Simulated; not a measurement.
Reactions of CH$_{6}$AlClOSi, SMILES `[SiH3]O[CH2][AlH][Cl]`.

Isolated molecules relaxed with PBE0-D4/def2-TZVP; ΔE leaves out vibrations. CBS: MP2 limit from def2 TZ/QZ plus the TZ coupled-cluster correction, frozen cores. This one scheme is used for every species, atoms too. Open shells (•) are unrestricted, without spin–orbit coupling. Spin–orbit coupling would lower the free atoms: a little for Al, C, Cl, O, Si. Elements past krypton have def2 core potentials. For In, Sn outer-core shells are correlated without core-valence functions, so the limit isn't a true one: a few kJ/mol of doubt a bond, and 10 to 20 or more in all where bonds break to atoms. One conformer a species, not always the lowest.

| reaction | MP2/CBS(def2) (eV) |
| --- | --- |
| `[SiH3]O[CH2][AlH][Cl]` + H₂ → `[AlH2][Cl]` + `CO[SiH3]` | -0.24 |
| `[SiH3]O[CH2][AlH][Cl]` → Al• + C• + Cl• + 6 H• + O• + Si• | 38.58 |
| `[SiH3]O[CH2][AlH][Cl]` + `[SiH3]S` → `[SiH3]OCS[SiH3]` + `[AlH2][Cl]` | 0.35 |
| `[SiH3]O[CH2][AlH][Cl]` + `CC(C)C` → `CC(C)(C)[CH2][AlH][Cl]` + `O[SiH3]` | -0.81 |
| `[SiH3]O[CH2][AlH][Cl]` + `[OH][Sn][F]` → `[F][Sn][O][SiH3]` + `O[CH2][AlH][Cl]` | -0.16 |
| `[SiH3]O[CH2][AlH][Cl]` + `[SiH3][SiH3]` → `[SiH3][SiH2][SiH3]` + `O[CH2][AlH][Cl]` | 0.99 |
| `[SiH3]O[CH2][AlH][Cl]` + `[SiH3]S[SiH2]S` → `[SiH3]S[SiH2]S[SiH3]` + `O[CH2][AlH][Cl]` | 0.23 |
| `[SiH3]O[CH2][AlH][Cl]` + `N=C=O` → `O=C=[N][AlH][Cl]` + `CO[SiH3]` | -1.67 |
| `[SiH3]O[CH2][AlH][Cl]` + `[OH][InH2]` → `[SiH3][O][InH2]` + `O[CH2][AlH][Cl]` | -0.10 |
| `[SiH3]O[CH2][AlH][Cl]` + `BNCC` → `BN([SiH3])CC` + `O[CH2][AlH][Cl]` | 0.63 |

Q: Give the CCSD(T)/CBS values in the same order. (Best estimate.)

A: The calculation gave: -0.29, 38.06, 0.37, -0.70, -0.16, 0.92, 0.27, -1.63, -0.11, 0.64 eV.

Largest T1 diagnostic: 0.018, for Al•.

Wall-clock times of runs on species here (2 to 19 atoms): PBE0-D4/def2-TZVP relaxation (22 runs), 0.15 s to 1.8 min each on 2 to 4 threads, plus one NVIDIA H100 GPU for 2 of the runs; PBE0-D4/def2-TZVP vibrational analysis (17 runs), 0.15 s to 7.2 min each on 2 to 4 threads. They ran on various AMD EPYC, Arm Neoverse and Intel Xeon processors (where recorded). Some hosts and some GPUs were shared, and the program was a development build.
